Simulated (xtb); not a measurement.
Someone meant to run GFN2-xTB (xtb 6.7.1) on C3H7Se (SMILES CC(C)[Se]), doublet, geometry from GFN2-xTB, atoms displaced at random by about 0.06 Å a coordinate.

xtb was given this input:
```
$ xtb mol.xyz --gfn 2 --chrg 0 --uhf 1 --opt --cycles 2 --json

# file mol.xyz
11

C     -0.57548263    -1.60235524     1.05205660
C      0.37602023    -0.48126541     0.77590511
C      1.70769258    -0.90636319     0.39110626
Se    -0.33976626     0.88451119    -0.55790897
H     -0.32073551    -2.32915885     1.80621326
H     -0.70350692    -2.25275790     0.08992407
H     -1.67245710    -1.22379431     1.21812211
H      0.30328766     0.12967852     1.70999152
H      2.16130678    -1.55282368     1.20694266
H      1.73329420    -1.53104605    -0.43088170
H      2.39543049    -0.15519083     0.21589617
```

The log (banner, timings and long lists left out):

```
 Mol. C8AA /au·bohr⁸  :      57597.657293
 Mol. α(0) /au        :         63.407010

Wiberg/Mayer (AO) data.
largest (>0.10) Wiberg bond orders for each atom

 ---------------------------------------------------------------------------
     #   Z sym  total        # sym  WBO       # sym  WBO       # sym  WBO
 ---------------------------------------------------------------------------
     1   6 C    3.987 --     2 C    1.020     6 H    0.984     7 H    0.984
                             5 H    0.975
     2   6 C    3.973 --     3 C    1.022     1 C    1.020     4 Se   0.971
                             8 H    0.958
     3   6 C    3.987 --     2 C    1.022    10 H    0.984    11 H    0.983
                             9 H    0.975
     4  34 Se   1.053 --     2 C    0.971
     5   1 H    0.997 --     1 C    0.975
     6   1 H    0.997 --     1 C    0.984
     7   1 H    0.998 --     1 C    0.984
     8   1 H    0.990 --     2 C    0.958
     9   1 H    0.997 --     3 C    0.975
    10   1 H    0.997 --     3 C    0.984
    11   1 H    0.998 --     3 C    0.983
 ---------------------------------------------------------------------------

Topologies differ in total number of bonds
Writing topology from bond orders to xtbtopo.mol

molecular dipole:
                 x           y           z       tot (Debye)
 q only:        0.233      -0.503       0.403
   full:        0.356      -0.722       0.647       2.625
molecular quadrupole (traceless):
                xx          xy          yy          xz          yz          zz
 q only:        0.426       0.126      -0.148      -0.106      -0.180      -0.278
  q+dip:        0.341       0.560      -0.621      -0.270       0.974       0.280
   full:        0.289       0.343      -0.456      -0.131       0.461       0.167

optimized geometry written to: xtbopt.xyz

           -------------------------------------------------
          | TOTAL ENERGY              -13.140386427113 Eh   |
          | GRADIENT NORM               0.018401681873 Eh/α |
          | HOMO-LUMO GAP               4.582454142578 eV   |
           -------------------------------------------------
```

Q: Diagnose this run.

A: --cycles 2 stops the optimiser early. The run doesn't converge: `*** FAILED TO CONVERGE GEOMETRY OPTIMIZATION IN 2 ITERATIONS ***`. Mend: leave the default.
```diff
-$ xtb mol.xyz --gfn 2 --chrg 0 --uhf 1 --opt --cycles 2 --json
+$ xtb mol.xyz --gfn 2 --chrg 0 --uhf 1 --opt --json
```
The mended run converges to -13.14084 Eh.
